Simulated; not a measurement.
AuCl (SMILES [Cl][Au]), singlet, geometry from GFN2-xTB (such geometries of metal compounds can be far from the true shape) (core potentials on Au); the program with HF/def2-SVP.

A correct input:

The program was given this input:
Input:
```yaml
crystal:
  periodic: [false, false, false]
  atoms:
    - {symbol: Au, position_ang: [-0.00000000, -0.00000000, -0.39608010]}
    - {symbol: Cl, position_ang: [0.00000000, 0.00000000, 1.84060754]}
basis:
  gaussian:
    orbitals: def2-SVP
hamiltonian:
  xc: hf
```

It converges to -594.15993 Eh.

Edit:
Input:
```diff
   atoms:
-    - {symbol: Au, position_ang: [-0.00000000, -0.00000000, -0.39608010]}
-    - {symbol: Cl, position_ang: [0.00000000, 0.00000000, 1.84060754]}
+    - {symbol: Au, position_ang: [-0.00000000, -0.00000000, -0.74848291]}
+    - {symbol: Cl, position_ang: [0.00000000, 0.00000000, 3.47824415]}
 basis:
```

Question: What does the program do after this edit?

Answer: Coordinates in bohr were typed under position_ang. The run ends without an error, but with the wrong result: -594.03471 Eh against -594.15993 Eh for the correct input (78.6 kcal/mol).

Edit:
```diff
   xc: hf
+total_charge: 1
```

Question: Predict the outcome of the edited job.

Answer: The charge was typed as 1. The run ends without an error, but with the wrong result: -593.82022 Eh against -594.15993 Eh for the correct input (213.2 kcal/mol). Signs: <S^2> 0.75 in place of 0.00.

Edit:
```diff
 crystal:
-  periodic: [false, false, false]
   atoms:
```

Question: What does the program do after this edit?

Answer: periodic was left out. The program stops before any SCF cycle: `Error: YAML parse error: error: line 2 column 3: crystal: missing field 'lattice' (a structure is typed as 'lattice' and 'atoms', a molecule's as 'atoms' in Å alone, or read from a run's directory, 'checkpoint')`.

Edit:
```diff
   xc: hf
+magnetization: {spin_polarized: true, initial_magnetization: 1}
```

Question: Predict the outcome of the edited job.

Answer: initial_magnetization was given the multiplicity, not the unpaired electrons. The program stops before any SCF cycle: `Error: a molecule whose nuclei and cores have a total charge of 36 cannot have a net charge of 0 together with 1 unpaired electrons`.
